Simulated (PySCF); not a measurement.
## How the method moves the HOMO and LUMO of `[SiH3]n1cnnc1`

Compound: C2H5N3Si.
Geometry (PBE0-D3(BJ)/def2-SVP, Å), atoms numbered from 1 in this order:
```xyz
11
C2H5N3Si angstrom
Si    -1.6122    0.2500    0.1675
N      0.1438   -0.0144    0.0081
C      1.0887    0.8107   -0.5530
N      2.2664    0.2562   -0.5414
N      2.1340   -0.9717    0.0329
C      0.8806   -1.1226    0.3510
H     -1.8102    1.7148    0.3274
H     -2.3163   -0.2448   -1.0468
H     -2.0507   -0.5041    1.3714
H      0.8614    1.8025   -0.9432
H      0.4520   -2.0002    0.8345
```

Basis pcSseg-2 throughout (PySCF), one geometry. Geometry: PBE0-D3(BJ)/def2-SVP; no solvent, vibrations or thermal averaging.

Problem. How do the orbital energies, the gap and the dipole change with the method?

Solution. 
```json
{"method": "BLYP", "kind": "GGA", "HOMO (eV)": "-5.78", "LUMO (eV)": "-1.22", "gap (eV)": "4.56", "μ (D)": "5.61", "SCF cycles": "16"}
{"method": "PBE", "kind": "GGA", "HOMO (eV)": "-5.89", "LUMO (eV)": "-1.35", "gap (eV)": "4.54", "μ (D)": "5.58", "SCF cycles": "15"}
{"method": "OPBE", "kind": "GGA", "HOMO (eV)": "-5.89", "LUMO (eV)": "-1.18", "gap (eV)": "4.71", "μ (D)": "5.46", "SCF cycles": "16"}
{"method": "B97-D", "kind": "GGA", "HOMO (eV)": "-5.92", "LUMO (eV)": "-1.21", "gap (eV)": "4.72", "μ (D)": "5.57", "SCF cycles": "16"}
{"method": "LDA", "kind": "LDA", "HOMO (eV)": "-5.97", "LUMO (eV)": "-1.60", "gap (eV)": "4.37", "μ (D)": "5.75", "SCF cycles": "15"}
{"method": "BP86", "kind": "GGA", "HOMO (eV)": "-6.00", "LUMO (eV)": "-1.39", "gap (eV)": "4.62", "μ (D)": "5.59", "SCF cycles": "15"}
{"method": "KT3", "kind": "GGA", "HOMO (eV)": "-6.18", "LUMO (eV)": "-1.32", "gap (eV)": "4.85", "μ (D)": "5.45", "SCF cycles": "16"}
{"method": "KT2", "kind": "GGA", "HOMO (eV)": "-6.18", "LUMO (eV)": "-1.40", "gap (eV)": "4.78", "μ (D)": "5.50", "SCF cycles": "15"}
{"method": "B97-2", "kind": "global hybrid", "HOMO (eV)": "-7.24", "LUMO (eV)": "-0.49", "gap (eV)": "6.75", "μ (D)": "5.73", "SCF cycles": "13"}
{"method": "B3LYP", "kind": "global hybrid", "HOMO (eV)": "-7.25", "LUMO (eV)": "-0.73", "gap (eV)": "6.52", "μ (D)": "5.78", "SCF cycles": "14"}
{"method": "PBE0", "kind": "global hybrid", "HOMO (eV)": "-7.53", "LUMO (eV)": "-0.52", "gap (eV)": "7.00", "μ (D)": "5.78", "SCF cycles": "14"}
{"method": "mPW1PW91", "kind": "global hybrid", "HOMO (eV)": "-7.56", "LUMO (eV)": "-0.52", "gap (eV)": "7.04", "μ (D)": "5.77", "SCF cycles": "14"}
{"method": "BHandHLYP", "kind": "global hybrid", "HOMO (eV)": "-8.69", "LUMO (eV)": "0.25", "gap (eV)": "8.95", "μ (D)": "5.95", "SCF cycles": "13"}
{"method": "CAM-B3LYP", "kind": "range-separated hybrid", "HOMO (eV)": "-8.98", "LUMO (eV)": "0.38", "gap (eV)": "9.37", "μ (D)": "5.94", "SCF cycles": "13"}
{"method": "wB97X-D", "kind": "range-separated hybrid", "HOMO (eV)": "-9.46", "LUMO (eV)": "1.20", "gap (eV)": "10.66", "μ (D)": "5.87", "SCF cycles": "15"}
{"method": "HF", "kind": "Hartree–Fock", "HOMO (eV)": "-10.00", "LUMO (eV)": "2.16", "gap (eV)": "12.16", "μ (D)": "6.07", "SCF cycles": "11"}
{"method": "LC-wPBE", "kind": "range-separated hybrid", "HOMO (eV)": "-10.34", "LUMO (eV)": "1.51", "gap (eV)": "11.84", "μ (D)": "5.99", "SCF cycles": "14"}
```

The HOMO spans 4.55 eV, from BLYP down to LC-wPBE, and the gap runs from 4.37 eV (LDA) to 12.16 eV (HF). Over the methods BLYP (0 %), PBE (0 %), OPBE (0 %), B97-D (0 %), LDA (0 %), BP86 (0 %), KT3 (0 %), KT2 (0 %), B97-2 (21 %), B3LYP (20 %), PBE0 (25 %), mPW1PW91 (25 %), BHandHLYP (50 %), HF (100 %), a straight line through the gap against the share of exact exchange rises by 0.78 eV for each 10 % (correlation coefficient 0.993). The dipole ranges from 5.45 D (KT3) to 6.07 D (HF). This basis has no diffuse functions.

Timing: 17 timed runs behind this (inputs of 11 atoms) took 26 to 75 s of wall time each (median 55 s), on one thread of Arm Neoverse V1. Of these: HF/pcSseg-2 NMR shielding, 26 s; PBE0/pcSseg-2 NMR shielding, 45 s; PBE/pcSseg-2 NMR shielding, 53 s; CAM-B3LYP/pcSseg-2 NMR shielding, 57 s; wB97X-D/pcSseg-2 NMR shielding, 59 s; LC-wPBE/pcSseg-2 NMR shielding, 75 s. This isn't a like-for-like benchmark. The hosts were shared with other jobs, which can slow a run.
